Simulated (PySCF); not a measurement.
Family: (BN)n rings. Gas-phase values, no solvent. Each species was relaxed from one start; no search for lower structures was made at this level. Multiplicities of some members were assumed.

Calculation: PBE-D3(BJ)/def2-SVP // CAM-B3LYP-D3(BJ)/def2-SVP (PySCF). All candidates: neutral, multiplicity 1. 

```yaml
dipole_moment: 0.00 D
HOMO–LUMO gap: 3.99 eV
LUMO: -2.39 eV
```

Identify which member has these values.
A. cyclo-B12N12
B. cyclo-B11N11
C. cyclo-B6N6
D. cyclo-B9N9

A, cyclo-B12N12. The others give cyclo-B6N6: 0.00 D, 4.27 eV, -2.22 eV; cyclo-B9N9: 0.00 D, 4.62 eV, -2.04 eV; cyclo-B11N11: 0.00 D, 4.39 eV, -2.16 eV
